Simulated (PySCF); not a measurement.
# Two-component Hartree-Fock for At⁴²⁺ (astatine, charge +42)

Start: [Kr] 4d7; 4d3/2 filled at m_j = -3/2, -1/2, +1/2, +3/2; 4d5/2 filled at m_j = +1/2, +3/2, +5/2. Calculated with PySCF 2.14 in an uncontracted even-tempered set (16 s from 5.3 bohr⁻², ratio 2.8; 14 p from 6.9 bohr⁻², ratio 2.8; 9 d from 6.9 bohr⁻², ratio 2.8; 3 f from 29 bohr⁻², ratio 3): generalised Hartree-Fock with the X2C-1e Hamiltonian and a Gaussian nucleus; one run each with spin-orbit coupling (SO) switched off, then screened by Boettger's factors.

| spinor shell | electrons | ε, spin-free (eV) | ε, screened SO (eV) | weight of nominal j (screened SO) | rms radius, screened SO (bohr) |
| --- | --- | --- | --- | --- | --- |
| 1s1/2 | 2 | -98186.6 | -98137.1 | 1.000 | 0.0172 |
| 2s1/2 | 2 | -19524.2 | -19507.6 | 1.000 | 0.0695 |
| 2p1/2 | 2 | -16917.6 | -18810.4 | 1.000 | 0.0586 |
| 2p3/2 | 4 | -16917.6 | -16203.0 | 1.000 | 0.0673 |
| 3s1/2 | 2 | -6243.2 | -6237.1 | 1.000 | 0.176 |
| 3p1/2 | 2 | -5488.0 | -5925.4 | 1.000 | 0.167 |
| 3p3/2 | 4 | -5488.0 | -5317.4 | 1.000 | 0.184 |
| 3d3/2 | 4 | -4748.3 | -4824.2 | 1.000 | 0.160 |
| 3d5/2 | 6 | -4748.3 | -4692.5 | 1.000 | 0.165 |
| 4s1/2 | 2 | -2722.0 | -2719.7 | 1.000 | 0.365 |
| 4p1/2 | 2 | -2441.4 | -2584.6 | 1.000 | 0.364 |
| 4p3/2 | 4 | -2441.4 | -2383.9 | 1.000 | 0.396 |
| 4d3/2 | 4 | -2158.0 | -2178.5 | 0.994 | 0.378 |
| 4d5/2 | 3 | -2158.0 | -2140.9 | 0.995 | 0.387 |

| quantity | spin-free | screened SO |
| --- | --- | --- |
| E (hartree) | -21729.60981 | -21779.85196 |
| M_J | 9/2 | 9/2 |
| ⟨J²⟩ | 24.751 | 24.752 |
| ⟨L²⟩ | 12.001 | 16.176 |
| ⟨S²⟩ | 3.750 | 2.616 |

Each row is a mean over spinors that exchange with the open shell spreads, by up to 26.050 eV (4p3/2).

Breit and QED terms are absent; they matter most for the inner s and p1/2 levels.

Densities and radii are taken from the X2C orbitals without a picture-change correction, which distorts them close to the nucleus.

Without spin-orbit coupling the j labels of p, d and f shells carry no meaning; the spin-free column gives the mean over the occupied spinors of each nl shell.

Cost: of two timed runs behind this, the shorter took 6.8 s of wall time and the longer 17 s, on one thread of AMD EPYC 7B13. The hosts were shared with other jobs. Work shared with other runs, such as the integrals, isn't counted.
